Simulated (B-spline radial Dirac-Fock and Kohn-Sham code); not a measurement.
# Form factor and incoherent scattering function of Fr⁷⁷⁺

System: the Fr⁷⁷⁺ ion, [He] 2s2 2p6.

Method: configuration-average Dirac-Fock orbitals. Computed with a radial atomic solver. f₀ is the Fourier transform of the spherical electron density, S the Waller-Hartree incoherent function, and s = sin θ/λ.

```tsv
s (Å⁻¹)	f₀	S
0	10.000	0.000
0.04	10.000	0.000
0.05	9.999	0.001
0.06	9.999	0.001
0.08	9.998	0.002
0.1	9.998	0.003
0.13	9.996	0.005
0.17	9.993	0.008
0.22	9.989	0.014
0.28	9.981	0.022
0.36	9.969	0.036
0.47	9.948	0.061
0.61	9.913	0.103
0.78	9.857	0.168
1.01	9.763	0.279
1.3	9.611	0.455
1.67	9.370	0.733
2.15	8.985	1.168
2.77	8.394	1.821
3.57	7.528	2.742
4.6	6.357	3.928
5.93	4.945	5.277
7.64	3.517	6.576
```

f₀ starts at the number of electrons, 10, and has fallen to half at s ≈ 5.88 Å⁻¹. The sum of ⟨r²⟩ over the electrons is 0.03210 bohr².
